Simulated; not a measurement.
A set of 12 reactions (substitution), with CCSD(T)/CBS values in kJ/mol:

```csv
reaction,ΔE
`C=CC(=C)CC` + HCl → `C=C(Cl)CC` + `C=C`,41.4
`CCCN` + `[CH3][GeH]([OH])[F]` → `CC[O][GeH]([CH3])[F]` + CH₃NH₂,48.7
`C=COCCC` + `FC(F)(F)S` → `C=CSC(F)(F)F` + `CCCO`,-4.9
`N=[C]([AlH2])[SiH3]` + H₂S → `N=C([SiH3])S` + `[AlH3]`,8.9
`COC(C)F` + `C[Si](O)(O)F` → `CO[Si](C)(O)F` + `CC(O)F`,15.4
`[SiH3]NCS` + H₂Te → `SC[TeH]` + `N[SiH3]`,-36.5
`[AlH2][CH2]C(Cl)Cl` + HCl → `ClCC(Cl)Cl` + `[AlH3]`,87.1
`CC(C)C(C)S` + `[SH][K]` → `C[S][K]` + `CCC(C)S`,43.4
`BCOC` + `C=C(O)C=N` → `C=C(C=N)OC` + `BCO`,37.9
`N[C](O)(F)[GeH3]` + H–F → `O[C](F)(F)[GeH3]` + NH₃,5.9
`FCOC(F)F` + CH₃OH → `COC(F)F` + `OCF`,-15.3
`[SiH3]C[O][SnH3]` + H–F → `FC[O][SnH3]` + SiH₄,21.4
```

Gas-phase electronic energies from the program, PBE0-D4/def2-TZVP geometries. CCSD(T)/CBS adds triple-zeta CCSD(T) − MP2 to the extrapolated MP2 energy (def2 sets, frozen cores). This one scheme is used for every species. Functionals use def2-TZVPP. B3LYP here is the variant with VWN-RPA as its local correlation; programs differ in this. Elements past krypton have def2 core potentials. For Ge, K, Sn, Te outer-core shells are correlated without core-valence functions, which leaves a few kJ/mol of doubt a bond. Scalar relativity is left out up to krypton. Each species was taken in one conformer, which may not be the lowest. Close contacts that the SMILES don't draw, and that count in the energies: Cl···Al 2.53 Å in `[AlH2][CH2]C(Cl)Cl`; O···B 1.68 Å in `BCO`.

(1) Give the mean, mean absolute and largest difference (level minus CCSD(T)/CBS, kJ/mol) for: PBE-D4, r2SCAN-D4, PBE0-D4, ωB97X-V, ωB97M-V, PBE, r2SCAN, PBE0, B3LYP, CCSD(T)/def2-TZVPP, HF/def2-QZVPP, MP2/def2-QZVPP, HF/CBS(def2), CCSD/CBS(def2). (An estimate is asked.)

The largest T1 diagnostic in the set is 0.014, for `N=C([SiH3])S` (customary mark 0.02).

CCSD(T)/CBS is a level of theory with its own doubt, and the functionals carry their triple-zeta basis error, so these figures describe this set and don't rank the functionals.

## Answers

(1) The calculation gave: 
```
             level  mean  mean absolute  largest
            PBE-D4  -2.3            5.9    -11.0
         r2SCAN-D4  -2.1            6.9    -16.6
           PBE0-D4  -0.7            4.8      9.9
           ωB97X-V  -2.6            6.3    -19.0
           ωB97M-V  -1.4            4.3    -14.0
               PBE  -3.5            7.3    -15.1
            r2SCAN  -2.5            7.3    -18.1
              PBE0  -1.8            5.9    -13.3
             B3LYP  -4.2            9.2    -21.8
CCSD(T)/def2-TZVPP   0.0            2.8     -8.2
     HF/def2-QZVPP  -4.1           14.1    -33.0
    MP2/def2-QZVPP   0.6            3.3      6.4
      HF/CBS(def2)  -4.1           14.1    -32.9
    CCSD/CBS(def2)   0.0            1.6      4.5
```

Wall times of runs on species here (2 to 18 atoms): PBE-D4/def2-TZVPP single point (45 runs), 0.2 to 11 s each on 2 to 4 threads, plus one NVIDIA H100 GPU for 5 of the runs; wB97X-V/def2-TZVPP single point (45 runs), 0.4 to 19 s each on 2 to 4 threads, plus one NVIDIA H100 GPU for 5 of the runs; PBE0-D4/def2-TZVP relaxation (45 runs), 0.6 to 76 s each on 2 to 4 threads, plus one NVIDIA H100 GPU for 8 of the runs; PBE0-D4/def2-TZVP vibrational analysis (34 runs), 1.2 s to 4.3 min each on 2 to 4 threads, plus one NVIDIA H100 GPU for 3 of the runs. They ran on various AMD EPYC, Arm Neoverse and Intel Xeon processors (where recorded). Some hosts and some GPUs were shared with other jobs. The program was a development build.
